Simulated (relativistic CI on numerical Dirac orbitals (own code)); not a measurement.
**Sensitivity of the levels of Fl97+ to α and to the nuclear radius**

These numbers are calculated, not measured: Dirac-Coulomb-Breit CI, separate exchange-only KLI orbitals for each configuration, derivatives by finite differences, unscaled Slater integrals, QED left out (own radial code, finite nucleus).

Configuration list (outside the closed core [Ne]): 3s²3p⁵, 3s²3p⁴3d, 3s3p⁶, 3s²3p³3d², 3s3p⁵3d, 3p⁵3d², 3s3p⁴3d², 3p⁶3d. Levels of other configurations are missing.

With x = (α/α₀)² − 1 an excitation energy changes as ω = ω₀ + qx; K = 2q/ω₀ is the relative enhancement. Terms are leading LS components, so labels can repeat. The field-shift factor is F = δν/δ⟨r²⟩ for the transition from the lowest level.

Lowest level 3s²3p⁵ ²P°3/2.

| Level | ω₀ (cm⁻¹) | q (cm⁻¹) | F (GHz/fm²) |
| --- | --- | --- | --- |
| 3s²3p⁴3d ²D3/2 | 3435420 | 447300 | 1080 |
| 3s²3p⁴3d ⁴D5/2 | 3530618 | 433500 | 1090 |
| 3s²3p⁴3d ²F7/2 | 3535667 | 401400 | 1100 |
| 3s²3p⁴3d ⁴P1/2 | 3546145 | 452800 | 1030 |
| 3s²3p⁴3d ²D3/2 | 3856415 | 462400 | 1150 |
| 3s²3p³3d² ⁴F°3/2 | 7058677 | 924900 | 2290 |
| 3s²3p³3d² ²G°7/2 | 7145186 | 883300 | 2300 |
| 3s²3p³3d² ²F°5/2 | 7148911 | 909900 | 2270 |
| 3s²3p³3d² ⁴D°1/2 | 7163955 | 929500 | 2230 |
| 3s²3p³3d² ²P°3/2 | 7542401 | 974300 | 2320 |
| 3s²3p⁴3d ²F7/2 | 8083899 | 5.33e+06 | 2590 |
| 3s²3p⁴3d ⁴F9/2 | 8100255 | 5.313e+06 | 2630 |
| 3s²3p⁴3d ²P1/2 | 8257090 | 5.38e+06 | 2410 |
| 3s²3p⁴3d ²D5/2 | 8533255 | 5.379e+06 | 2630 |
| 3s²3p⁴3d ²P3/2 | 8636577 | 5.392e+06 | 2640 |
| 3s²3p⁴3d ²D5/2 | 8697597 | 5.394e+06 | 2570 |
| 3s²3p³3d² ⁴G°9/2 | 11641777 | 5.772e+06 | 3790 |
| 3s²3p³3d² ⁴F°7/2 | 11724487 | 5.796e+06 | 3760 |
| 3s²3p³3d² ²H°11/2 | 11881192 | 5.747e+06 | 3810 |
| 3s²3p³3d² ²F°5/2 | 11902353 | 5.826e+06 | 3730 |
| 3s²3p³3d² ⁴D°3/2 | 11905912 | 5.845e+06 | 3690 |
| 3s²3p³3d² ⁴P°1/2 | 11915813 | 5.846e+06 | 3710 |
| 3s²3p³3d² ⁴D°5/2 | 11919769 | 5.848e+06 | 3780 |

At this charge energies of transitions that change n are usually good to better than 1 %, and those within a shell (Δn = 0) to a few per cent.

**Question.** Which transition from the lowest level has the largest |K|?

**Answer.** 3s²3p⁴3d ²F7/2 at 8083899 cm⁻¹, K = 1.32.
